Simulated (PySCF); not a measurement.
C2H9NO2SSi, singlet, geometry from GFN2-xTB.

Here is a job for PySCF.
```python
from pyscf import gto, scf, mcscf
import numpy

mol = gto.M(
    atom='''
C    -1.641866    0.219890   -1.631199
N    -1.276325   -0.167076   -0.287915
C    -2.308299    0.126503    0.677062
Si    0.368465   -0.370030    0.144044
O     1.148375   -1.317504   -0.915770
O     0.297456   -0.953515    1.662690
S     1.628138    1.381371    0.062360
H    -0.834330   -0.022732   -2.316558
H    -1.844264    1.294853   -1.698636
H    -2.543010   -0.319588   -1.935684
H    -3.226499   -0.395855    0.396511
H    -2.524220    1.200319    0.724866
H    -1.989656   -0.217400    1.655128
H     0.781206   -2.163084   -1.160491
H     1.109042   -1.118000    2.135949
H     0.931623    2.079298    0.949418
''',
    basis='sto-3g',
    charge=0,
    spin=0,
    verbose=4,
)

mf = scf.RHF(mol)
mf.kernel()
mc = mcscf.CASSCF(mf, 9, 10)
mc.fix_spin_(ss=0.0)
mc.kernel()
occ = numpy.linalg.eigvalsh(mc.fcisolver.make_rdm1(mc.ci, mc.ncas, mc.nelecas))[::-1]
ss = mc.fcisolver.spin_square(mc.ci, mc.ncas, mc.nelecas)[0]
print('natural occupations', occ.round(4), ' <S^2>', round(ss, 4))
```

Problem. What does this run give for the natural occupations of the active orbitals, SCF-reference dipole moment, nuclear repulsion energy, SCF-reference Mulliken (on the basis functions themselves) charges in atom order, SCF-reference HOMO energy?

Solution. 
The natural occupations of the active orbitals is 1.99, 1.99, 1.98, 1.98, 1.97, 0.03, 0.02, 0.02, 0.02 and the SCF-reference dipole moment is 1.39 D. The nuclear repulsion energy is 502.8847 Eh, the SCF-reference Mulliken (on the basis functions themselves) charges in atom order is C1 -0.09, N2 -0.50, C3 -0.09, Si4 1.18, O5 -0.52, O6 -0.52, S7 -0.12, H8 0.06, H9 0.05, H10 0.06, H11 0.06, H12 0.04, H13 0.07, H14 0.19, H15 0.19, H16 -0.05 and the SCF-reference HOMO energy is -7.00 eV.
